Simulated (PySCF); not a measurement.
Al(H)3(AsH3) (AlAsH6), SMILES [AlH3].[AsH3] (of its parts, which are bonded in the computed structure), neutral, multiplicity 1.

Coordinates come from a PBE0-D3(BJ)/def2-TZVP optimisation.

Computed with PySCF with ωB97X/def2-TZVPD.

Symmetry labels are those of the subgroup Cs that the program uses (full group C3v).

Computed valence orbital energies around the gap with their symmetry:
| orbital | symmetry | energy (eV) |
|---|---|---|
| HOMO−7 | A' | -48.77 |
| HOMO−6 | A' | -22.12 |
| HOMO−5 | A' | -14.53 |
| HOMO−4 | A' | -14.15 |
| HOMO−3 | A" | -14.15 |
| HOMO−2 | A' | -11.03 |
| HOMO−1 | A' | -10.33 |
| HOMO | A" | -10.33 |
| LUMO | A' | 1.16 |
| LUMO+1 | A" | 1.71 |
| LUMO+2 | A' | 1.71 |
| LUMO+3 | A' | 1.77 |
